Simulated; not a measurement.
Reaction (ligand exchange at a B–C bond): `BC([SiH3])C#C` + `N[SiH2]F` → `BN[SiH2]F` + `C#CC[SiH3]`

Gas-phase electronic energies from the program, PBE0-D4/def2-TZVP geometries. CCSD(T)/CBS adds triple-zeta CCSD(T) − MP2 to the extrapolated MP2 energy (def2 sets, frozen cores). Functionals use def2-TZVPP. B3LYP here is the variant with VWN-RPA as its local correlation; programs differ in this. Each species was taken in one conformer, which may not be the lowest.

```json
{"level": "B3LYP-D4", "ΔE (kJ/mol)": "-114.6"}
{"level": "ωB97X-V", "ΔE (kJ/mol)": "-112.2"}
{"level": "B2PLYP", "ΔE (kJ/mol)": "-116.2"}
{"level": "PBE", "ΔE (kJ/mol)": "-110.0"}
{"level": "r2SCAN", "ΔE (kJ/mol)": "-110.4"}
{"level": "PBE0", "ΔE (kJ/mol)": "-110.9"}
{"level": "HF/def2-TZVPP", "ΔE (kJ/mol)": "-122.5"}
{"level": "SCS-MP2/def2-TZVPP", "ΔE (kJ/mol)": "-114.0"}
```

Problem. What does CCSD(T)/CBS give? (An estimate is asked.)

Solution. The program gave: -111.0 kJ/mol. The listed levels differ from it by -3.6, -1.2, -5.2, 1.0, 0.6, 0.1, -11.5, -3.0 kJ/mol.

Largest T1 diagnostic among the species: 0.013.

The D4 term adds +3.5 kJ/mol with B3LYP and +1.9 kJ/mol with PBE0; it sums over pairs of atoms, weighted by their polarisabilities, and B3LYP, whose exchange is more repulsive, gets the larger term. In def2-TZVPP, CCSD(T) changes the Hartree–Fock value by +9.1 kJ/mol (the triples alone add +1.2 kJ/mol) and MP2 changes it by +11.8 kJ/mol.

CCSD(T)/CBS has its own doubt, a few kJ/mol and more with outer-core shells, so smaller differences from it don't rank the levels.

Wall times of runs on species here (7 to 12 atoms): PBE0-D4/def2-TZVPP single point (4 runs), 1.1 to 2.4 s each on 2 to 4 threads; wB97X-V/def2-TZVPP single point (4 runs), 2.5 to 7 s each on 2 to 4 threads; PBE0-D4/def2-TZVP relaxation (4 runs), 12 to 29 s each on 2 to 4 threads; PBE0-D4/def2-TZVP vibrational analysis (3 runs), 43 s to 1.9 min each on 2 threads. They ran on various AMD EPYC and Arm Neoverse processors (where recorded). Some hosts were shared, and the program was a development build.
